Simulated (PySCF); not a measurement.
# Two-component Hartree-Fock for No⁷⁴⁺ (nobelium, charge +74)

Start: [Ar] 3d10. Calculated with PySCF 2.14 in an uncontracted even-tempered set (15 s from 28 bohr⁻², ratio 2.8; 13 p from 37 bohr⁻², ratio 2.8; 8 d from 37 bohr⁻², ratio 2.8; 3 f from 130 bohr⁻², ratio 3): generalised Hartree-Fock with the X2C-1e Hamiltonian and a Gaussian nucleus; one run each with spin-orbit coupling (SO) switched off, then screened by Boettger's factors.

```
spinor shell  electrons  ε, spin-free (eV)  ε, screened SO (eV)  weight of nominal j (screened SO)  rms radius, screened SO (bohr)
       1s1/2          2          -155585.6            -155439.6                              1.000                          0.0129
       2s1/2          2           -34646.6             -34603.0                              1.000                          0.0524
       2p1/2          2           -28746.9             -33671.3                              1.000                          0.0434
       3s1/2          2           -12643.9             -12632.0                              1.000                           0.132
       3p1/2          2           -10994.8             -12221.5                              1.000                           0.125
       3p3/2          4           -10994.8             -10584.5                              1.000                           0.145
       3d3/2          4            -9812.0             -10000.4                              1.000                           0.124
       3d5/2          6            -9812.0              -9685.6                              1.000                           0.129
```

Task: Where does 2p3/2 lie, and what is the 2p spin-orbit splitting (screened SO)?

Result: At -27158.6 eV, 6512.6 eV above 2p1/2.

```
   quantity     spin-free   screened SO
E (hartree)  -31140.62008  -31310.16517
        M_J             0             0
       ⟨J²⟩         0.000         0.000
       ⟨L²⟩         0.000         0.285
       ⟨S²⟩         0.000         0.285
```

Breit and QED terms are absent; they matter most for the inner s and p1/2 levels.

Densities and radii are taken from the X2C orbitals without a picture-change correction, which distorts them close to the nucleus.

Without spin-orbit coupling the j labels of p, d and f shells carry no meaning; the spin-free column gives the mean over the occupied spinors of each nl shell.
